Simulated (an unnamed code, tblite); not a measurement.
Complexes of Zr with 0 d electrons: gap (eV) at several levels, gas phase, relaxed structures; the unnamed code, xTB through tblite. Core potentials for Zr in the def2 sets, no spin–orbit coupling. Names give formal oxidation states. A dash marks a value that wasn't run or was left out as unsound. The structures are stationary points that may keep the symmetry of their start.

```
                         species    state            geometry  GFN2-xTB  PBE-D4/def2-SVP  PBE-D4/def2-TZVP  r2SCAN-D4/def2-TZVPD  PBE0-D4/def2-SVP  PBE0-D4/def2-TZVPD
                            ZrF4  singlet     PBE-D4/def2-SVP      5.66             7.70              7.78                  8.48             10.63               10.73
cis-Zr(NHMe2)2Cl4 (C4H14Cl4N2Zr)  singlet  r2SCAN-D4/def2-SVP      2.75             4.30              4.29                     –              6.42                   –
                           ZrCl4  singlet  r2SCAN-D4/def2-SVP      2.83             4.88              4.82                  5.28              7.01                6.93
              ZrMeCl3 (CH3Cl3Zr)  singlet     PBE-D4/def2-SVP      2.38             4.14              4.08                  4.53              6.36                6.24
             Zr(OH)Cl3 (ZrCl3OH)  singlet     PBE-D4/def2-SVP      3.16             5.13              5.07                  5.54              7.29                7.18
                Zr(OH)4 (ZrO4H4)  singlet     PBE-D4/def2-SVP      4.73             6.01              6.13                  6.99              8.43                8.30
            Zr(SMe)F3 (CH3F3SZr)  singlet     PBE-D4/def2-SVP      2.27             3.83              3.79                     –              5.89                5.84
                          ZrHCl3  singlet  r2SCAN-D4/def2-SVP      2.66             4.25              4.21                  4.72              6.52                6.45
                           ZrHF3  singlet   PBE0-D4/def2-TZVP      4.49             4.96              4.94                  5.47              7.30                7.25
     (Me)3Zr-O-SiH3 (C3H12OSiZr)  singlet    PBE0-D4/def2-SVP      2.41             4.37              4.34                     –              6.69                6.63
```

Over the 7 species that have every level, the mean is 3.70 at GFN2-xTB, 5.30 at PBE-D4/def2-SVP, 5.29 at PBE-D4/def2-TZVP, 5.86 at r2SCAN-D4/def2-TZVPD, 7.65 at PBE0-D4/def2-SVP, 7.58 at PBE0-D4/def2-TZVPD. Orbital gaps grow with the share of exact exchange and aren't one observable across functionals.

Time and hardware: 140 timed runs behind this (inputs of 5 to 25 atoms), on 1 to 6 threads of various Arm Neoverse and Intel Xeon processors. Of these: PBE0-D4/def2-TZVP single point in the unnamed code (10 runs, 5 to 25 atoms), 1.4 to 40 s each on 2 to 6 threads; PBE0-D4/def2-TZVP relaxation in the unnamed code (5 atoms), 13 s on 2 threads; PBE0-D4/def2-SVP relaxation in the unnamed code (18 atoms), 61 s on 4 threads. Each time covers all that its run computed. The hosts were shared, so the times are rough. The unnamed code was a development build.
